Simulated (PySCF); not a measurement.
A survey of 29Si NMR shifts

Method: geometry: GFN2-xTB, shieldings: GIAO PBE0/pcSseg-1, in PySCF (isolated molecule, fast rotation and ring inversion assumed for equivalent nuclei, one computed conformer, non-relativistic).

Shieldings were converted by a linear fit to measured shifts: 29Si: δ = 279.94 − 0.822σ (rms 8.9 ppm, 72 shifts, 25.8 ppm with the 6 outliers that the fit left out vs TMS, solution or neat liquid). A few per cent of atoms miss by over 2 rms, more outside the fitted compound classes.

(1) Give the 29Si shifts of `CCCO[SiH2]O[SiH3]`, `C/C(C=O)=N/CO[SiH3]`, `C=C([SiH2]N)C(=O)CC(N)=O`, `Cl[SiH2]C[SiH2]C1(Cl)CC1`, `CC1=C[C@@H](C)[SiH2]NC1`, `C=N[C@@]1([SiH3])C[C@@H]1CC`.

(2) Order these by 29Si shift, lowest first.
A. CC(=O)N/C=C/O[SiH3]
B. C#CC[C@H](CC)N[SiH3]
C. CC(=O)NC[SiH2]C=O

Results:

(1) 
```csv
compound,environment,δ (ppm)
[CH3:1][CH2:2][CH2:3][O:4][SiH2:5][O:6][SiH3:7],"Si5: silicon bonded to 2 O, 2 H",-42.2
[CH3:1][CH2:2][CH2:3][O:4][SiH2:5][O:6][SiH3:7],"Si7: silicon bonded to O, 3 H",-44.8
C/C(C=O)=N/CO[SiH3],"silicon bonded to O, 3 H",-41.7
C=C([SiH2]N)C(=O)CC(N)=O,"silicon bonded to C, N, 2 H",-39.9
[Cl:1][SiH2:2][CH2:3][SiH2:4][C:5]1([Cl:6])[CH2:7][CH2:8]1,"Si2: silicon bonded to C, Cl, 2 H",-19.8
[Cl:1][SiH2:2][CH2:3][SiH2:4][C:5]1([Cl:6])[CH2:7][CH2:8]1,"Si4: silicon bonded to 2 C, 2 H",-30.0
CC1=C[C@@H](C)[SiH2]NC1,"silicon bonded to C, N, 2 H, in a 6-membered ring",-42.6
C=N[C@@]1([SiH3])C[C@@H]1CC,"silicon bonded to C, 3 H",-56.4
```

(2) C (-71.6 ppm, silicon bonded to 2 C, 2 H), B (-55.1 ppm, silicon bonded to N, 3 H), A (-41.1 ppm, silicon bonded to O, 3 H).

Cost: 9 timed runs behind this (PBE0/pcSseg-1 NMR shielding; inputs of 17 to 21 atoms) took 53 to 95 s of wall time each (median 65 s), on one thread of various Arm Neoverse processors. The hosts were shared, so the times are rough.
